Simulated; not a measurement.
Cu2+, 27 electrons, occupied as [Ar] 3d(up 5, down 4) (the NIST ground configuration).

Method: scalar-relativistic Kohn-Sham, PBE, spin-polarised, spherical densities, finite nucleus; Fermi nuclear charge, rms radius 3.8823 fm; computed with a radial shooting solver on a logarithmic mesh with Libxc functionals.

Energy parts (eV):
total: -45001.322
kinetic: 45671.880
electron-nucleus: -107680.472
Hartree: 18827.255
exchange-correlation: -1819.984

Orbitals (lengths in bohr, moments of r in powers of bohr):
orbital  occ.  eigenvalue (eV)      <r>  <1/r>
1s up       1        -8876.714  0.05213  29.16
1s down     1        -8876.715  0.05213  29.16
2s up       1        -1088.461   0.2352  6.327
2s down     1        -1087.869   0.2351  6.329
2p up       3        -942.8829   0.2065  6.209
2p down     3        -942.4385   0.2064  6.211
3s up       1        -140.8329   0.7096  2.002
3s down     1        -139.6744   0.7103  2.000
3p up       3         -98.1571   0.7444  1.851
3p down     3         -97.0209   0.7456  1.848
3d up       5         -30.1263   0.9176  1.463
3d down     4         -29.0779   0.9277  1.453

The highest occupied level is 3d down at -29.078 eV. Summed over all electrons, <r^2> = 15.59 bohr^2, which gives a Langevin (diamagnetic) susceptibility term of -12.3 x 10^-6 cm^3/mol.

Run time: the run behind this took 0.13 s on one thread (processor not recorded).
